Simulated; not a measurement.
**Molecular dynamics of ClFH4OSi2**

Input file:

```yaml
crystal:
  periodic: [false, false, false]
  atoms:
    - { symbol: Si, position_ang: [0.18902, -0.137322, 0.114718] }
    - { symbol: H, position_ang: [0.265163, 0.195566, 1.581442] }
    - { symbol: O, position_ang: [1.438712, -0.715199, -0.574953] }
    - { symbol: Si, position_ang: [2.933129, -1.213572, -1.356471] }
    - { symbol: H, position_ang: [2.733717, -0.638132, -2.692366] }
    - { symbol: H, position_ang: [4.058663, -0.311056, -0.876064] }
    - { symbol: H, position_ang: [2.919026, -2.640332, -1.319014] }
    - { symbol: Cl, position_ang: [-0.295348, 1.409938, -1.210015] }
    - { symbol: F, position_ang: [-0.815454, -1.250803, 0.188787] }
basis:
  gaussian: { orbitals: "6-31G*" }
hamiltonian:
  xc: pbe
  dispersion: d4
md:
  timestep: 0.5
  n_steps: 150
  ensemble: nve
  temperature: 1000.0
  initial_velocities: maxwell_boltzmann
  seed: 47639
```

Run as:

```bash
$ dft run input.yaml --threads 2 --pin off --max-ram 3072MiB --backend cpu --events-out ev --progress --plain --runs-dir out
```

It goes on from the last frame of an earlier run, with new velocities.

Output, in part (step lines, the closing report, with atoms numbered from 0):

```
md step     0: t =     0.00 fs  T =  1000.0 K  F+E_penalty+E_count = -33091.36192248 eV  E_kin = 0.904820 eV  conserved = -33090.45710249 eV  (25 SCF iters)
[... lines left out ...]
Total energy: -33091.22186044 eV, -1216.0799733355 hartree
Atom 0 at     0.223922    -0.171606    -0.007052 Å, force     5.452306     1.133227    -0.331217 eV/Å
Atom 1 at     0.697255     0.645903     1.170755 Å, force    -0.066519    -0.575748    -0.048738 eV/Å
Atom 2 at     1.608327    -1.123130    -0.545502 Å, force    -3.026022     1.874968     0.492539 eV/Å
Atom 3 at     3.083199    -1.098440    -1.396880 Å, force    -0.359526    -0.046656     4.054569 eV/Å
Atom 4 at     3.947293     0.078110    -1.097008 Å, force    -0.124227     0.566314    -0.656611 eV/Å
Atom 5 at     3.718621    -2.008392    -0.362056 Å, force     0.401696    -0.522729    -0.996141 eV/Å
Atom 6 at     2.705317    -1.430462    -2.702473 Å, force     0.115170    -0.504941    -2.103345 eV/Å
Atom 7 at    -0.425071     1.347576    -1.194861 Å, force    -0.099994     0.326800    -0.989864 eV/Å
Atom 8 at    -1.047610    -0.946457     0.358732 Å, force    -2.292885    -2.251235     0.578807 eV/Å
Dipole moment:     0.357741    -0.102401    -0.168784 e Å
```

The steps, from the saved trajectory:

```
time (fs)  T (K)  potential energy less start (eV)  conserved less start (meV/atom)
        0   1000                             0.000                             0.00
      2.5    783                             0.197                             0.02
        5    741                             0.235                             0.09
      7.5   1054                            -0.049                            -0.03
       10   1324                            -0.294                            -0.13
     12.5   1243                            -0.220                             0.01
       15   1207                            -0.188                            -0.04
     17.5   1126                            -0.115                            -0.07
       20    848                             0.138                             0.03
     22.5    681                             0.289                             0.06
       25    746                             0.230                             0.02
     27.5    939                             0.056                             0.04
       30   1335                            -0.303                             0.01
     32.5   1724                            -0.657                            -0.19
       35   1536                            -0.486                            -0.07
     37.5   1124                            -0.111                             0.06
       40    949                             0.047                             0.05
     42.5    992                             0.007                            -0.02
       45   1144                            -0.129                             0.07
     47.5   1521                            -0.473                            -0.14
       50   1549                            -0.498                            -0.09
     52.5   1278                            -0.251                             0.01
       55   1059                            -0.053                             0.04
     57.5    975                             0.022                            -0.03
       60    929                             0.065                             0.11
     62.5   1228                            -0.207                            -0.09
       65   1343                            -0.311                            -0.10
     67.5   1149                            -0.135                             0.01
       70   1018                            -0.016                             0.03
     72.5   1005                            -0.005                            -0.08
       75    846                             0.140                             0.04
```

The run went to its last step. The conserved energy stayed within 0.2 meV per atom of its start (net change 0.038 meV per atom), so the integration is sound. A run of 0.075 ps of so small a system gives no equilibrium averages.

The same pairs are bonded in the first frame and the last. Pairs count as bonded within 1.25 times the sum of covalent radii (0.12 Å more for H–H).

Last frame:

```xyz
9
Properties=species:S:1:pos:R:3
Si 0.224 -0.172 -0.007
H 0.697 0.646 1.171
O 1.608 -1.123 -0.545
Si 3.083 -1.098 -1.397
H 3.947 0.078 -1.097
H 3.719 -2.008 -0.362
H 2.705 -1.431 -2.703
Cl -0.425 1.348 -1.195
F -1.048 -0.947 0.359
```

Time of the run: 3.1 min on 2 threads of Intel(R) Xeon(R) 6975P-C (Granite Rapids) (shared host), peak memory 0.14 GiB.
